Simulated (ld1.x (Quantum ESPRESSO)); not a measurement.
LDA (PZ) PAW dataset for Li, non-relativistic all-electron reference.

The input file (ld1.x (Quantum ESPRESSO) 7.5):

```
&input
   title='Li', zed=3., rel=0, dft='PZ', iswitch=3,
   config='[He] 2s0 2p1 3d-2',
   nld=3, rlderiv=5.20, eminld=-6.0, emaxld=5.0, deld=0.02
 /
 &inputp
   pseudotype=3, lpaw=.true., tm=.true., lloc=-1, rcloc=2.50,
   nlcc=.false.,
   which_augfun='GAUSS', rmatch_augfun=0.85,
   file_pseudopw='Li.UPF', file_wfcaegen='ae.wfc', file_wfcncgen='nc.wfc', file_beta='beta', file_chi='chi', file_wfcusgen='us.wfc'
 /
6
1S  1  0   2.00   0.00  0.95  1.05  0.0
2S  2  0   0.00   0.00  0.95  1.05  0.0
2P  2  1   1.00   0.00  4.05  4.80  0.0
2P  2  1   0.00   0.30  4.05  4.80  0.0
3D  3  2  -2.00   0.35  3.25  3.80  0.0
3D  3  2  -2.00   1.75  3.25  3.80  0.0
 &test
   configts(1)='1s2 2s0 2p1'
 /
```

Command:

```bash
ld1.x < Li.in > Li.out
```

Resulting log (shortened: banner, matrices, multipoles, cross overlaps and the repeated all-electron block are left out):

```
Program LD1 v.7.5
     --------------------------- All-electron run ----------------------------

     Li

     atomic number is  3.00
     dft =PZ   lsd =0 sic =0 latt =0  beta=0.20 tr2=1.0E-14
     Exchange-correlation= PZ
                           (   1   1   0   0   0   0   0)
     mesh =1017 r(mesh) =  99.62247 a.u. xmin = -7.00 dx = 0.01250
     1 Ry =  13.60569312 eV

     n l     nl                  e(Ry)          e(Ha)          e(eV)
     1 0     1S 1( 2.00)        -3.8615        -1.9308       -52.5384
     2 0     2S 1( 0.00)        -0.2457        -0.1229        -3.3435
     2 1     2P 1( 1.00)        -0.1163        -0.0582        -1.5828

     final scf error:  8.0E-15 reached in  16 iterations

     Etot =     -14.539310 Ry,      -7.269655 Ha,    -197.817388 eV

     Ekin =      14.348785 Ry,       7.174392 Ha,     195.225161 eV
     Encl =     -33.361821 Ry,     -16.680910 Ha,    -453.910693 eV
     Eh   =       7.717877 Ry,       3.858938 Ha,     105.007063 eV
     Exc  =      -3.244151 Ry,      -1.622075 Ha,     -44.138918 eV

     normalization and overlap integrals

     s(1S/1S) =  1.000000  <r> =   0.5872  <r2> =    0.4736  r(max) =   0.3638
     s(2S/2S) =  1.000000  <r> =   3.8880  <r2> =   18.0694  r(max) =   3.0845
     s(2P/2P) =  1.000000  <r> =   4.8899  <r2> =   29.4377  r(max) =   3.8148

     ------------------------ End of All-electron run ------------------------

     --------------------- Generating PAW atomic setup --------------------

      Generating local potential from pseudized AE potential:
      Matching radius rcloc =   2.5000

      Local pseudo, rcloc= 2.525 Estimated cut-off energy=     3.57 Ry

      Computing core charge for PAW:
      Integrated core pseudo-charge :   0.00
      Wfc-us  1S rcutus= 1.053  Estimated cut-off energy=    45.40 Ry
      Wfc-us  2S rcutus= 1.053  Estimated cut-off energy=    95.64 Ry
      Wfc-us  2P rcutus= 4.837  Estimated cut-off energy=     3.28 Ry
      Wfc-us  2P rcutus= 4.837  Estimated cut-off energy=     6.49 Ry
      Wfc-us  3D rcutus= 3.767  Estimated cut-off energy=     7.57 Ry
      Wfc-us  3D rcutus= 3.767  Estimated cut-off energy=    12.66 Ry

     Required augmentation: GAUSS   radius:    0.850000
     Message from routine us2paw:
     GAUSS augmentation functions are ususally harder than BESSEL; use BESSEL instead unless you have discontinuity in local potential

     Estimated PAW energy =  -14.539310 Ryd

     ------------------- End of pseudopotential generation -------------------

     Computing logarithmic derivative in   5.18182
     Computing logarithmic derivative in   5.18182
     Computing the partial wave expansion
     R is outside the sphere for l=    0 j= 0.00
     R is outside the sphere for l=    0 j= 0.00
     R is outside the sphere for l=    1 j= 0.00
     R is outside the sphere for l=    1 j= 0.00
     R is outside the sphere for l=    2 j= 0.00
     R is outside the sphere for l=    2 j= 0.00

     ---------------------- Testing the pseudopotential ----------------------

     Li

     atomic number is  3.00   valence charge is  3.00
     dft = SLA  PZ   NOGX NOGC   lsd =0 sic =0 latt =0  beta=0.20 tr2=1.0E-14
     mesh =1017 r(mesh) =  99.62247 xmin = -7.00 dx = 0.01250

     n l     nl             e AE (Ry)        e PS (Ry)    De AE-PS (Ry)
     1 0     1S   1( 2.00)       -3.86150       -3.86150        0.00000
     2 0     2S   1( 0.00)       -0.24574       -0.24574        0.00000
     2 1     2P   1( 1.00)       -0.11633       -0.11633        0.00000

     eps = 1.5E-20  iter =  1

     Etot =     -14.539310 Ry,      -7.269655 Ha,    -197.817388 eV
     Etotps =   -14.539310 Ry,      -7.269655 Ha,    -197.817388 eV

     Ekin =      14.348795 Ry,       7.174398 Ha,     195.225308 eV
     Encl =     -33.361831 Ry,     -16.680916 Ha,    -453.910840 eV
     Ehrt =       7.717877 Ry,       3.858938 Ha,     105.007063 eV
     Ecxc =      -3.244151 Ry,      -1.622075 Ha,     -44.138918 eV

     ---------------------- End of pseudopotential test ----------------------
```

Generation and configuration tests took about 1 s on one core of a shared server CPU.

Transferability test of the new file with ld1.x, input:

```
&input
   title='Li', zed=3., rel=0, dft='PZ', iswitch=2,
   config='[He] 2s0 2p1 3d-2'
 /
 &test
   file_pseudo='Li.UPF', nconf=7,
   configts(1)='1s2 2s0 2p1',
   configts(2)='1s2 2s1 2p0',
   configts(3)='1s2 2s0 2p0',
   configts(4)='1s2 2s0.5 2p0',
   configts(5)='1s1 2s1 2p0',
   configts(6)='1s2 2s0 2p1', lsdts(6)=1,
   configts(7)='1s2 2s1 2p0', lsdts(7)=1
 /
```

```bash
ld1.x < Li.test.in > Li.test.out
```

Pseudopotential blocks of its output, shortened (energy terms left out; the distinct warnings before each block abridged to one line each):

```
     ---------------------- Testing the pseudopotential ----------------------

     n l     nl             e AE (Ry)        e PS (Ry)    De AE-PS (Ry)
     1 0     1S   1( 2.00)       -3.86150       -3.86150        0.00000
     2 0     2S   1( 0.00)       -0.24574       -0.24574        0.00000
     2 1     2P   1( 1.00)       -0.11633       -0.11633        0.00000

     eps = 5.2E-21  iter =  1

     Etot =     -14.539310 Ry,      -7.269655 Ha,    -197.817388 eV
     Etotps =   -14.539310 Ry,      -7.269655 Ha,    -197.817388 eV

     ---------------------- End of pseudopotential test ----------------------

          Warning: n=1, l=0 expected 0 nodes, found 1
     ---------------------- Testing the pseudopotential ----------------------

     n l     nl             e AE (Ry)        e PS (Ry)    De AE-PS (Ry)
     1 0     1S   1( 2.00)       -3.75556       -3.75394       -0.00162
     2 0     2S   1( 1.00)       -0.21143       -0.21264        0.00122
     2 1     2P   1( 0.00)       -0.08294       -0.08118       -0.00175

     eps = 4.5E-15  iter = 11

     Etot =     -14.668179 Ry,      -7.334090 Ha,    -199.570746 eV
     Etotps =   -14.669407 Ry,      -7.334703 Ha,    -199.587447 eV
     dEtot_ae =      -0.128869 Ry
     dEtot_ps =      -0.130097 Ry,   Delta E=       0.001228 Ry

     ---------------------- End of pseudopotential test ----------------------

          ---------------------- Testing the pseudopotential ----------------------

     n l     nl             e AE (Ry)        e PS (Ry)    De AE-PS (Ry)
     1 0     1S   1( 2.00)       -4.37927       -4.37462       -0.00465
     2 0     2S   1( 0.00)       -0.47987       -0.47911       -0.00076
     2 1     2P   1( 0.00)       -0.33591       -0.33502       -0.00090

     eps = 2.6E-18  iter =  7

     Etot =     -14.283124 Ry,      -7.141562 Ha,    -194.331807 eV
     Etotps =   -14.283369 Ry,      -7.141684 Ha,    -194.335131 eV
     dEtot_ae =       0.256185 Ry
     dEtot_ps =       0.255941 Ry,   Delta E=       0.000244 Ry

     ---------------------- End of pseudopotential test ----------------------

          ---------------------- Testing the pseudopotential ----------------------

     n l     nl             e AE (Ry)        e PS (Ry)    De AE-PS (Ry)
     1 0     1S   1( 2.00)       -4.04095       -4.03902       -0.00193
     2 0     2S   1( 0.50)       -0.39109       -0.39231        0.00121
     2 1     2P   1( 0.00)       -0.24727       -0.24638       -0.00089

     eps = 4.1E-15  iter =  9

     Etot =     -14.517923 Ry,      -7.258961 Ha,    -197.526404 eV
     Etotps =   -14.518507 Ry,      -7.259253 Ha,    -197.534349 eV
     dEtot_ae =       0.021387 Ry
     dEtot_ps =       0.020803 Ry,   Delta E=       0.000584 Ry

     ---------------------- End of pseudopotential test ----------------------

          Warning: n=2, l=1 expected 0 nodes, found 1
     ---------------------- Testing the pseudopotential ----------------------

     n l     nl             e AE (Ry)        e PS (Ry)    De AE-PS (Ry)
     1 0     1S   1( 1.00)       -6.22078       -6.26278        0.04201  !
     2 0     2S   1( 1.00)       -0.90423       -0.89701       -0.00722  !
     2 1     2P   1( 0.00)       -0.74659       -0.71917       -0.02742  !

     eps = 6.4E-15  iter =  8

     Etot =      -9.716465 Ry,      -4.858232 Ha,    -132.199237 eV
     Etotps =    -9.695457 Ry,      -4.847728 Ha,    -131.913411 eV
     dEtot_ae =       4.822845 Ry
     dEtot_ps =       4.843853 Ry,   Delta E=      -0.021008 Ry

     ---------------------- End of pseudopotential test ----------------------

          ---------------------- Testing the pseudopotential ----------------------

     n l     nl             e AE (Ry)        e PS (Ry)    De AE-PS (Ry)
     1 0     1S   1( 1.00)       -3.84639       -3.84551       -0.00088
     2 0     2S   1( 0.00)       -0.26243       -0.26225       -0.00017
     2 1     2P   1( 1.00)       -0.12946       -0.12947        0.00000
     1 0     1S   2( 1.00)       -3.84080       -3.84051       -0.00029
     2 0     2S   2( 0.00)       -0.17765       -0.17759       -0.00006
     2 1     2P   2( 0.00)       -0.06095       -0.06080       -0.00015

     eps = 7.7E-15  iter = 12

     Etot =     -14.551808 Ry,      -7.275904 Ha,    -197.987440 eV
     Etotps =   -14.551836 Ry,      -7.275918 Ha,    -197.987818 eV
     dEtot_ae =      -0.012499 Ry
     dEtot_ps =      -0.012526 Ry,   Delta E=       0.000028 Ry

     ---------------------- End of pseudopotential test ----------------------

          ---------------------- Testing the pseudopotential ----------------------

     n l     nl             e AE (Ry)        e PS (Ry)    De AE-PS (Ry)
     1 0     1S   1( 1.00)       -3.74839       -3.74632       -0.00207
     2 0     2S   1( 1.00)       -0.23265       -0.23403        0.00138
     2 1     2P   1( 0.00)       -0.09844       -0.09618       -0.00226
     1 0     1S   2( 1.00)       -3.73345       -3.73254       -0.00090
     2 0     2S   2( 0.00)       -0.13827       -0.13909        0.00082
     2 1     2P   2( 0.00)       -0.02981       -0.02892       -0.00089

     eps = 8.6E-15  iter =  8

     Etot =     -14.685312 Ry,      -7.342656 Ha,    -199.803851 eV
     Etotps =   -14.686633 Ry,      -7.343316 Ha,    -199.821818 eV
     dEtot_ae =      -0.146002 Ry
     dEtot_ps =      -0.147323 Ry,   Delta E=       0.001321 Ry

     ---------------------- End of pseudopotential test ----------------------
```
